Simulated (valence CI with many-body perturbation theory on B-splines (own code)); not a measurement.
Forbidden lines of Mt59+

Calculated by configuration interaction combined with many-body perturbation theory (CI+MBPT): four valence electrons over a frozen Dirac-Fock core [Kr] 4d10, a basis of 8 s, 8 p, 9 d, 9 f, 6 g, 3 h, 2 i functions for each j, with the one-electron correlation potential Σ1, the two-electron term Σ2, the three-electron term Σ3, Breit, model QED; selected CI, second order for the rest, scaled by the run's own slope (own B-spline code, finite nucleus).

The last digits are not significant, and no measured levels were compared; by estimate large intervals hold to a few tenths of a per cent, small ones and those within an open d or f shell to about a per cent. Only levels of the ground parity were solved; by the run's estimate the other parity begins above the list, which can be wrong where configurations are misplaced. The start configuration was taken from a lighter ion of the sequence.

Lines 1 to 50 of 120 in falling wavelength, among levels below 906860 cm⁻¹, chosen from the decays that carry over 1 % of a level's rate. Wavelengths and rates use the calculated energies. Electric multipoles are in the length gauge, E1 and E2 with the static RPA response of the core. S is in atomic units (e²a₀⁴ for E2 and M2, e²a₀⁶ for E3), for M1 in squared Bohr magnetons. Weak lines are less certain than strong ones. Lines between different terms over intervals too small for the method are left out, as are lines whose strength nearly cancels.

Levels are named by their leading jj configuration (3d3/2^4 stands for four electrons in 3d with j = 3/2), which in mixed levels can hold well under half, so a name can repeat and another be missing. Letters in brackets count levels of one name in rising energy.

| λ vac (Å) | Upper | Lower | Type | A (s⁻¹) | S (a.u.) |
| --- | --- | --- | --- | --- | --- |
| 22350 | (4f5/2^3 4f7/2) J=8 | (4f5/2^3 4f7/2) J=7 | M1 | 6.21e-01 | 4.37e+00 |
| 15000 | (4f5/2^3 4f7/2) J=7 | (4f5/2^3 4f7/2) J=6 [a] | M1 | 3.64e+00 | 6.83e+00 |
| 2969 | (4f5/2^3 4f7/2) J=3 [c] | (4f5/2^3 4f7/2) J=4 [c] | M1 | 3.80e+02 | 2.58e+00 |
| 1898 | (4f5/2^3 4f7/2) J=6 [a] | (4f5/2^3 4f7/2) J=5 [a] | M1 | 2.41e+03 | 7.94e+00 |
| 1764 | (4f5/2^4) J=2 | (4f5/2^4) J=4 | E2 | 4.16e-02 | 3.18e-03 |
| 1723 | (4f5/2^3 4f7/2) J=5 [b] | (4f5/2^3 4f7/2) J=6 [a] | M1 | 4.78e+02 | 9.96e-01 |
| 1556 | (4f5/2^3 4f7/2) J=2 [c] | (4f5/2^3 4f7/2) J=1 [b] | M1 | 3.40e+03 | 2.38e+00 |
| 1411 | (4f5/2^3 4f7/2) J=4 [b] | (4f5/2^3 4f7/2) J=3 [b] | M1 | 2.16e+03 | 2.03e+00 |
| 1264 | (4f5/2^3 4f7/2) J=5 [b] | (4f5/2^3 4f7/2) J=4 [a] | M1 | 2.36e+03 | 1.94e+00 |
| 1112 | (4f5/2^3 4f7/2) J=5 [c] | (4f5/2^3 4f7/2) J=4 [b] | M1 | 2.86e+03 | 1.60e+00 |
| 1107 | (4f5/2^3 4f7/2) J=3 [c] | (4f5/2^3 4f7/2) J=4 [b] | M1 | 1.06e+03 | 3.74e-01 |
| 1096 | (4f5/2^3 4f7/2) J=4 [c] | (4f5/2^3 4f7/2) J=5 [b] | M1 | 2.20e+03 | 9.67e-01 |
| 1094 | (4f5/2^3 4f7/2) J=6 [b] | (4f5/2^3 4f7/2) J=5 [b] | M1 | 9.45e+02 | 5.96e-01 |
| 903.1 | (4f5/2^3 4f7/2) J=5 [b] | (4f5/2^3 4f7/2) J=5 [a] | M1 | 2.04e+03 | 6.14e-01 |
| 803.3 | (4f5/2^3 4f7/2) J=5 [c] | (4f5/2^3 4f7/2) J=5 [b] | M1 | 1.48e+03 | 3.13e-01 |
| 786.8 | (4f5/2^4) J=0 | (4f5/2^4) J=2 | E2 | 1.02e+01 | 2.75e-03 |
| 784.1 | (4f5/2^3 4f7/2) J=4 [c] | (4f5/2^3 4f7/2) J=3 [b] | M1 | 1.80e+04 | 2.90e+00 |
| 700.3 | (4f5/2^3 4f7/2) J=6 [b] | (4f5/2^3 4f7/2) J=7 | M1 | 1.98e+03 | 3.27e-01 |
| 688.4 | (4f5/2^3 4f7/2) J=4 [b] | (4f5/2^3 4f7/2) J=5 [a] | M1 | 9.09e+02 | 9.90e-02 |
| 683.4 | (4f5/2^3 4f7/2) J=3 [c] | (4f5/2^3 4f7/2) J=2 [b] | M1 | 1.52e+03 | 1.26e-01 |
| 676.1 | (4f5/2^3 4f7/2) J=2 [c] | (4f5/2^3 4f7/2) J=2 [b] | M1 | 3.63e+03 | 2.08e-01 |
| 669.0 | (4f5/2^3 4f7/2) J=6 [b] | (4f5/2^3 4f7/2) J=6 [a] | M1 | 7.52e+02 | 1.09e-01 |
| 620.3 | (4f5/2^3 4f7/2) J=3 [c] | (4f5/2^3 4f7/2) J=3 [b] | M1 | 4.25e+03 | 2.63e-01 |
| 590.9 | (4f5/2^3 4f7/2) J=3 [c] | (4f5/2^3 4f7/2) J=2 [a] | M1 | 4.66e+03 | 2.50e-01 |
| 587.1 | (4f5/2^3 4f7/2) J=4 [c] | (4f5/2^3 4f7/2) J=4 [a] | M1 | 6.14e+03 | 4.15e-01 |
| 585.4 | (4f5/2^3 4f7/2) J=2 [c] | (4f5/2^3 4f7/2) J=2 [a] | M1 | 2.22e+03 | 8.27e-02 |
| 578.6 | (4f5/2^2 4f7/2^2) J=3 [b] | (4f5/2^3 4f7/2) J=3 [c] | M1 | 1.10e+04 | 5.53e-01 |
| 576.6 | (4f5/2^3 4f7/2) J=3 [c] | (4f5/2^3 4f7/2) J=3 [a] | M1 | 7.32e+02 | 3.64e-02 |
| 571.4 | (4f5/2^3 4f7/2) J=2 [c] | (4f5/2^3 4f7/2) J=3 [a] | M1 | 1.92e+03 | 6.64e-02 |
| 547.8 | (4f5/2^3 4f7/2) J=5 [c] | (4f5/2^3 4f7/2) J=6 [a] | M1 | 1.30e+03 | 8.70e-02 |
| 511.5 | (4f5/2^2 4f7/2^2) J=5 [b] | (4f5/2^3 4f7/2) J=6 [b] | M1 | 8.10e+03 | 4.42e-01 |
| 500.0 | (4f5/2^2 4f7/2^2) J=4 [c] | (4f5/2^3 4f7/2) J=4 [c] | M1 | 3.93e+04 | 1.64e+00 |
| 495.2 | (4f5/2^3 4f7/2) J=4 [c] | (4f5/2^3 4f7/2) J=5 [a] | M1 | 4.13e+02 | 1.68e-02 |
| 494.7 | (4f5/2^3 4f7/2) J=6 [b] | (4f5/2^3 4f7/2) J=5 [a] | M1 | 4.90e+02 | 2.86e-02 |
| 491.2 | (4f5/2^3 4f7/2) J=5 [c] | (4f5/2^3 4f7/2) J=4 [a] | M1 | 3.11e+03 | 1.50e-01 |
| 490.2 | (4f5/2^3 4f7/2) J=3 [c] | (4f5/2^3 4f7/2) J=4 [a] | M1 | 6.54e+02 | 2.00e-02 |
| 484.2 | (4f5/2^2 4f7/2^2) J=3 [b] | (4f5/2^3 4f7/2) J=4 [c] | M1 | 1.91e+04 | 5.62e-01 |
| 449.4 | (4f5/2^2 4f7/2^2) J=0 [a] | (4f5/2^3 4f7/2) J=1 [b] | M1 | 3.65e+04 | 1.23e-01 |
| 425.1 | (4f5/2^3 4f7/2) J=5 [c] | (4f5/2^3 4f7/2) J=5 [a] | M1 | 2.94e+03 | 9.22e-02 |
| 419.7 | (4f5/2^2 4f7/2^2) J=5 [a] | (4f5/2^3 4f7/2) J=5 [b] | M1 | 1.04e+05 | 3.15e+00 |
| 414.5 | (4f5/2^2 4f7/2^2) J=4 [b] | (4f5/2^3 4f7/2) J=4 [b] | M1 | 4.16e+04 | 9.88e-01 |
| 408.3 | (4f5/2^2 4f7/2^2) J=6 [a] | (4f5/2^3 4f7/2) J=6 [a] | M1 | 9.85e+04 | 3.23e+00 |
| 389.7 | (4f5/2^3 4f7/2) J=1 [b] | (4f5/2^4) J=0 | M1 | 4.10e+05 | 2.70e+00 |
| 389.6 | (4f5/2^2 4f7/2^2) J=4 [c] | (4f5/2^3 4f7/2) J=4 [b] | M1 | 1.59e+04 | 3.14e-01 |
| 388.3 | (4f5/2^3 4f7/2) J=1 [a] | (4f5/2^4) J=2 | M1 | 3.13e+05 | 2.04e+00 |
| 380.0 | (4f5/2^2 4f7/2^2) J=3 [b] | (4f5/2^3 4f7/2) J=4 [b] | M1 | 7.13e+04 | 1.01e+00 |
| 374.0 | (4f5/2^3 4f7/2) J=5 [a] | (4f5/2^4) J=4 | M1 | 6.42e+05 | 1.37e+01 |
| 373.6 | (4f5/2^2 4f7/2^2) J=2 [a] | (4f5/2^3 4f7/2) J=2 [b] | M1 | 1.02e+04 | 9.88e-02 |
| 372.3 | (4f5/2^2 4f7/2^2) J=7 [a] | (4f5/2^3 4f7/2) J=7 | M1 | 2.38e+05 | 6.83e+00 |
| 367.8 | (4f5/2^2 4f7/2^2) J=3 [a] | (4f5/2^3 4f7/2) J=2 [b] | M1 | 4.67e+04 | 6.03e-01 |

The calculation behind this took 3.4 min of wall time on one thread of Intel Xeon at 2.3 GHz. The host was shared, so the time is rough.
